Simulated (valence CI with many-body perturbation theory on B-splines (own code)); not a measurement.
# Which ion has this spectrum?

A relativistic CI+MBPT calculation for an atom or ion with 31 electrons gives these levels (eV):

```
  J  Parity       E     g
1/2     odd     0.0  0.65
1/2    even   182.9  2.04
3/2     odd   591.7  1.32
3/2    even   751.2  1.62
5/2    even   765.5  1.33
3/2    even   783.5  1.01
1/2    even   786.4  1.30
3/2    even   863.6  0.80
3/2     odd   965.3  1.31
5/2    even   974.9  1.19
3/2     odd  1009.1  0.51
5/2     odd  1023.0  1.01
1/2     odd  1043.8  0.42
3/2     odd  1048.2  1.24
```

The energies are calculated, and their last digits are not significant.

Question: Which is it?
A. Md70+
B. Fm69+
C. Lr72+
D. Db74+

Answer: C. Lr72+, ground level (4s^2 4p1/2) J=1/2.

Run time: the calculation behind this took 1.9 min (wall time) on one thread of Arm Neoverse V1. The host was shared with other jobs, which can slow a run.
